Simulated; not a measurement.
Reactions of C2H9NSi2, SMILES `C=C(N)[SiH2][SiH3]`.

Isolated molecules relaxed with PBE0-D4/def2-TZVP; ΔE leaves out vibrations. CCSD(T)/CBS adds triple-zeta CCSD(T) − MP2 to the extrapolated MP2 energy (def2 sets, frozen cores). This one scheme is used for every species. Functionals use def2-TZVPP. Elements past krypton have def2 core potentials. For Br, In outer-core shells are correlated without core-valence functions, which leaves a few kJ/mol of doubt a bond. Scalar relativity is left out up to krypton. Each species was taken in one conformer, which may not be the lowest. Close contacts that the SMILES don't draw, and that count in the energies: O···B 1.68 Å in `BCO`.

```
                                                                                reaction  r2SCAN-D4 (kJ/mol)  B2PLYP (kJ/mol)  CCSD/CBS(def2) (kJ/mol)  CCSD(T)/CBS(def2) (kJ/mol)
           `C=C(N)[SiH2][SiH3]` + `CO[SiH](O)Br` → `CO[SiH](Br)O[SiH3]` + `C=C(N)[SiH3]`                 -94             -107                     -106                        -102
                   `C=C(N)[SiH2][SiH3]` + `BC(=C)Cl` → `BC(=C)[SiH2][SiH3]` + `C=C(N)Cl`                  -3               -3                       -3                          -2
                           `C=C(N)[SiH2][SiH3]` + `BCO` → `BC(O)C(=C)N` + `[SiH3][SiH3]`                   9                4                        0                           6
         `C=C(N)[SiH2][SiH3]` + `FC1C[SiH2]1` → `F[C@H]1C[Si@H]1[SiH3]` + `C=C(N)[SiH3]`                 -12              -12                      -10                         -11
`C=C(N)[SiH2][SiH3]` + `[OH][In]([SH])[Cl]` → `[SiH3][O][In]([SH])[Cl]` + `C=C(N)[SiH3]`                 -89             -103                     -104                         -99
                                 `C=C(N)[SiH2][SiH3]` + H₂O → `O[SiH3]` + `C=C(N)[SiH3]`                 -78              -91                      -83                         -79
                         `C=C(N)[SiH2][SiH3]` + `C=CCl` → `[SiH3][SiH2]Cl` + `C=CC(=C)N`                -149             -150                     -151                        -149
         `C=C(N)[SiH2][SiH3]` + `C=CN[SiH2]Cl` → `C=CN([SiH3])[SiH2]Cl` + `C=C(N)[SiH3]`                 -25              -32                      -36                         -36
      `C=C(N)[SiH2][SiH3]` + `[OH][AlH][SiH3]` → `[SiH3][O][AlH][SiH3]` + `C=C(N)[SiH3]`                 -99             -112                     -110                        -105
                                `C=C(N)[SiH2][SiH3]` + HBr → `C=C(N)Br` + `[SiH3][SiH3]`                  40               38                       45                          45
```

Largest T1 diagnostic: 0.015, for `[OH][In]([SH])[Cl]`.

Wall-clock times of runs on species here (2 to 14 atoms): PBE0-D4/def2-TZVPP single point (25 runs), 0.2 to 7 s each on 2 to 4 threads, plus one NVIDIA H100 GPU for 2 of the runs; r2SCAN-D4/def2-TZVPP single point (25 runs), 0.45 to 8.5 s each on 2 to 4 threads, plus one NVIDIA H100 GPU for 2 of the runs; PBE0-D4/def2-TZVP relaxation (25 runs), 0.8 to 77 s each on 2 to 4 threads, plus one NVIDIA H100 GPU for 4 of the runs; CCSD(T)/def2-TZVPP single point (25 runs), 0.3 s to 17 min each on 2 to 4 threads, plus one NVIDIA H100 GPU for 5 of the runs; PBE0-D4/def2-TZVP vibrational analysis (16 runs), 0.8 s to 3.7 min each on 2 to 4 threads. They ran on various AMD EPYC, Arm Neoverse and Intel Xeon processors (where recorded). Some hosts and some GPUs were shared, so the times are rough. The program was a development build.
